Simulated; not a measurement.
Values are calculated unless marked as measured or tabulated.
The iron ion Fe3+, 23 electrons, occupied as [Ar] 3d5.

Code: a radial shooting solver on a logarithmic mesh with Libxc functionals. Model: scalar-relativistic Kohn-Sham, LDA (Slater exchange, VWN5 correlation), spin-polarised, spherical densities, finite nucleus; open shells are filled with parallel spins first; Fermi nuclear charge, rms radius 3.7377 fm.

Energy parts (hartree):
part                       energy
total                 -1268.23346
kinetic                1282.90093
electron-nucleus      -3003.86742
Hartree                 505.25365
exchange-correlation    -52.52063

Orbitals (lengths in bohr, moments of r in powers of bohr; <r^-3> diverges for s and p1/2):
| orbital | occ. | eigenvalue (hartree) | <r^-3> | <r^2> |
|---|---|---|---|---|
| 1s up | 1 | -257.9957 | - | 0.004611 |
| 1s down | 1 | -257.9950 | - | 0.004611 |
| 2s up | 1 | -31.47683 | - | 0.08469 |
| 2s down | 1 | -31.37282 | - | 0.08433 |
| 2p up | 3 | -27.05885 | 479.0 | 0.06853 |
| 2p down | 3 | -26.97858 | 481.0 | 0.06815 |
| 3s up | 1 | -4.87695 | - | 0.7464 |
| 3s down | 1 | -4.66417 | - | 0.7550 |
| 3p up | 3 | -3.63285 | 62.16 | 0.8364 |
| 3p down | 3 | -3.42515 | 60.86 | 0.8525 |
| 3d up | 5 | -1.66776 | 5.810 | 1.194 |
| 3d down | 0 | -1.47191 | 5.525 | 1.306 |

The highest occupied level is 3d up at -45.382 eV. Spin moment in Bohr magnetons: 5.

Cost: the calculation behind this took 0.16 s on one thread (processor not recorded).
